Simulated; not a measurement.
Mo, 42 electrons, occupied as [Kr] 4d4 5s2 (not the ground configuration). Calculated with a radial shooting solver on a logarithmic mesh with Libxc functionals: Dirac Kohn-Sham, BLYP, spin-unpolarised, spherical densities, point nucleus; open shells are shared between the two j in proportion to 2j + 1.

Normalised radial functions P(r) = r R(r) (large component), r in bohr:

| r | 3d5/2 | 4p3/2 |
|---|---|---|
| 0.00185 | 0.0000 | 0.0012 |
| 0.002468 | 0.0000 | 0.0020 |
| 0.003292 | 0.0001 | 0.0035 |
| 0.004425 | 0.0001 | 0.0062 |
| 0.005902 | 0.0003 | 0.0105 |
| 0.007872 | 0.0008 | 0.0179 |
| 0.01058 | 0.0018 | 0.0303 |
| 0.01412 | 0.0040 | 0.0496 |
| 0.01883 | 0.0088 | 0.0793 |
| 0.02531 | 0.0196 | 0.1239 |
| 0.03376 | 0.0414 | 0.1824 |
| 0.04503 | 0.0846 | 0.2515 |
| 0.06054 | 0.1686 | 0.3173 |
| 0.08075 | 0.3114 | 0.3435 |
| 0.1077 | 0.5358 | 0.2859 |
| 0.1448 | 0.8533 | 0.1002 |
| 0.1931 | 1.2009 | -0.1853 |
| 0.2576 | 1.4805 | -0.4570 |
| 0.3463 | 1.5554 | -0.5207 |
| 0.4619 | 1.3479 | -0.2350 |
| 0.621 | 0.9214 | 0.3312 |
| 0.8283 | 0.4836 | 0.8441 |
| 1.105 | 0.1816 | 1.0190 |
| 1.485 | 0.0425 | 0.8020 |
| 1.981 | 0.0060 | 0.4409 |
| 2.642 | 0.0004 | 0.1672 |
| 3.552 | 0.0000 | 0.0393 |
| 4.738 | 0.0000 | 0.0056 |
| 6.319 | 0.0000 | 0.0004 |
| 8.496 | 0.0000 | 0.0000 |
| 11.33 | 0.0000 | 0.0000 |

3d5/2: eigenvalue -222.33 eV, 0 radial nodes, <r> = 0.417 bohr, 90 % of the charge inside 0.666 bohr. 4p3/2: eigenvalue -40.070 eV, 2 radial nodes at r = 0.162, 0.528 bohr, <r> = 1.24 bohr, 90 % of the charge inside 1.84 bohr.

The run behind this took 0.19 s of wall time on one thread (processor not recorded).
